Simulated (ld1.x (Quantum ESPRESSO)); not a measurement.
How hard is this Te (Z = 52) ultrasoft potential?

| Quantity | Value |
| --- | --- |
| Element | Te |
| Generator | ld1.x (Quantum ESPRESSO) 7.5 |
| Type | ultrasoft |
| Functional | PBEsol |
| Relativity | scalar-relativistic |
| Frozen core | [Kr] 4d10 |
| Valence charge | 6 |
| Reference configuration | 5s2 5p3.5 (charge +0.5) |
| Partial waves | 5s (bound): rcut 1.60, rcutus 1.85 bohr; 5s channel at 2.75 Ry: rcut 1.60, rcutus 1.85 bohr; 5p (bound): rcut 2.00, rcutus 2.50 bohr; 5p channel at -0.05 Ry: rcut 2.00, rcutus 2.50 bohr; 5d channel at -0.1 Ry: rcut 1.75, rcutus 2.10 bohr; 5d channel at 1.3 Ry: rcut 1.75, rcutus 2.10 bohr |
| Local potential | all-electron potential smoothed inside 1.50 bohr (lloc = -1) |
| Core correction | none |
| Augmentation charge | built from norm-conserving waves at rcut, not smoothed further |

The pseudo-atom Hamiltonian at the reference potential is diagonalised in spherical Bessel functions j_l(qr) that vanish at 20 bohr, with q² up to the cutoff. All-electron valence levels (Ry): 5s -1.4105, 5p -0.7138.

Q: How do the lowest levels (Ry) of each channel move with the cutoff, and are there ghosts?

A:

```tsv
cutoff (Ry)	s #1	s #2	s #3	p #1	p #2	d #1	d #2	f #1	f #2	Σ f·Δε (mRy)
8	-1.4021	-0.1800	-0.0217	-0.7119	-0.0838	-0.0763	0.0166	0.0345	0.1405	23.6
10	-1.4078	-0.1810	-0.0220	-0.7133	-0.0839	-0.0763	0.0166	0.0345	0.1405	7.2
12	-1.4104	-0.1815	-0.0221	-0.7137	-0.0840	-0.0763	0.0166	0.0345	0.1404	0.7
15	-1.4113	-0.1817	-0.0222	-0.7138	-0.0840	-0.0773	0.0149	0.0345	0.1404	1.8
18	-1.4119	-0.1820	-0.0223	-0.7138	-0.0840	-0.7346	-0.0758	0.0345	0.1404	3.0
21	-1.4128	-0.6202	-0.1812	-0.7138	-0.0840	-0.9754	-0.0758	0.0345	0.1403	4.9
25	-1.8156	-1.4084	-0.1816	-0.7138	-0.0840	-1.1090	-0.0758	0.0345	0.1403	4.2
30	-3.0103	-1.4103	-0.1817	-0.7138	-0.0840	-1.2087	-0.0758	0.0345	0.1403	0.3
35	-3.6614	-1.4104	-0.1817	-0.7138	-0.0840	-1.2511	-0.0758	0.0345	0.1403	0.1
40	-3.9744	-1.4104	-0.1817	-0.7138	-0.0840	-1.2686	-0.0758	0.0345	0.1403	0.1
400	-4.1903	-1.4104	-0.1817	-0.7138	-0.0840	-1.2809	-0.0758	0.0345	0.1403	0.0
```

Result: ghost states, extra bound levels that the all-electron valence spectrum of the same l lacks: s at -57.0 eV, d at -17.4 eV (a true bound ghost makes a file unfit for plane-wave use); 10 mRy is reached at 10 Ry and 1 mRy at 30 Ry.

Test run stopped at test 4 of 7 (negative rho).

Time and hardware: the run behind this needed 2.9 s of wall time on one thread (processor not recorded).
